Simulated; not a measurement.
Ho II, 66 electrons, occupied as [Xe] 4f11 6s1 (the NIST ground configuration).

Method: scalar-relativistic Kohn-Sham, r2SCAN, spin-polarised, spherical densities, finite nucleus; open shells are filled with parallel spins first (spin-orbit coupling, left out, can overturn this in heavy ions); meta-GGA in the generalised Kohn-Sham scheme; Fermi nuclear charge, rms radius 5.2022 fm; computed with a radial shooting solver on a logarithmic mesh with Libxc functionals.

Energy parts (eV):
total: -343307.20
kinetic: 371236.11
electron-nucleus: -840881.01
Hartree: 133702.82
exchange-correlation: -7365.12

Orbitals (lengths in bohr, moments of r in powers of bohr; r(90%) holds 90 % of the orbital's charge):
orbital  occ.  eigenvalue (eV)  r(90%)   <1/r>
1s up       1        -55574.52  0.0376   76.04
1s down     1        -55574.50  0.0376   76.04
2s up       1        -9323.800   0.136   17.70
2s down     1        -9323.794   0.136   17.70
2p up       3        -8257.660   0.127   16.38
2p down     3        -8257.646   0.127   16.38
3s up       1        -2096.528   0.337   6.531
3s down     1        -2094.933   0.336   6.534
3p up       3        -1769.065   0.342   6.105
3p down     3        -1767.468   0.342   6.108
3d up       5        -1353.173   0.323   5.779
3d down     5        -1351.942   0.323   5.783
4s up       1        -425.1409   0.745   2.744
4s down     1        -421.6562   0.745   2.743
4p up       3        -316.8795   0.800   2.515
4p down     3        -313.4076   0.800   2.514
4d up       5        -170.0125   0.896   2.219
4d down     5        -166.5361   0.898   2.217
5s up       1         -59.0823    1.84   1.039
5s down     1         -57.4905    1.86   1.024
5p up       3         -33.7743    2.22  0.8656
5p down     3         -32.6915    2.24  0.8540
4f up       7         -10.7766    1.45   1.615
6s up       1          -9.4665    5.30  0.3384
4f down     4          -7.7011    1.54   1.582
6s down     0          -7.6703    5.76  0.3241

The highest occupied level is 4f down at -7.701 eV. Summed over all electrons, <r^2> = 53.23 bohr^2, which gives a Langevin (diamagnetic) susceptibility term of -42.2 x 10^-6 cm^3/mol. For comparison, the ionisation energy in NIST's Atomic Spectra Database is 11.78 eV (semi-empirical). In exact Kohn-Sham theory the highest level is minus the ionisation energy, but local and semilocal functionals leave it too shallow, through self-interaction and a potential that decays too fast; potentials with the right tail come closer. The density falls to 0.001 e/bohr^3 at r = 4.43 bohr.

Timing: the calculation behind this needed 0.32 s of wall time on one thread (processor not recorded).
